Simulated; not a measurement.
Results of a calculation; reference values are marked as such.
Question: Cn I, configuration [Hg] 5f14 6p4 6d10 7s2 7d2 (a chosen configuration; the ground configuration is not known). Level of theory: scalar-relativistic Kohn-Sham, SCAN, spin-unpolarised, spherical densities, finite nucleus; meta-GGA in the generalised Kohn-Sham scheme; Fermi nuclear charge, rms radius 6.07 fm (estimated from 0.836 A^(1/3) + 0.57 fm) (a radial shooting solver on a logarithmic mesh with Libxc functionals). Some entries of the table are withheld. Estimate them.

orbital  occ.  eigenvalue (eV)  <r^2> (bohr^2)
1s          2        -192352.6       0.0001406
2s          2              (1)        0.002042
2p          6        -29465.42        0.002130
3s          2              (2)         0.01330
3p          6              (3)         0.01599
3d         10        -6344.097         0.01370
4s          2        -3028.864         0.05944
4p          6        -2184.591         0.07526
4d         10        -1577.894         0.08135
4f         14        -1015.878             (4)
5s          2        -797.0543          0.2304
5p          6        -517.7736          0.3081
5d         10        -296.5056          0.3950
6s          2        -155.5495          0.9503
5f         14         -94.0163          0.5769
6p          4         -79.9436           1.471
6d         10         -23.4715           2.860
7s          2         -20.9836           5.340
7d          2              (5)             (6)

Answer: 
(1) 2s eigenvalue (eV): -39216.09
(2) 3s eigenvalue (eV): -10538.32
(3) 3p eigenvalue (eV): -7931.823
(4) 4f <r^2> (bohr^2): 0.07366
(5) 7d eigenvalue (eV): -1.0864
(6) 7d <r^2> (bohr^2): 58.88

Timing: the run behind this took 0.13 s of wall time on one thread (processor not recorded).
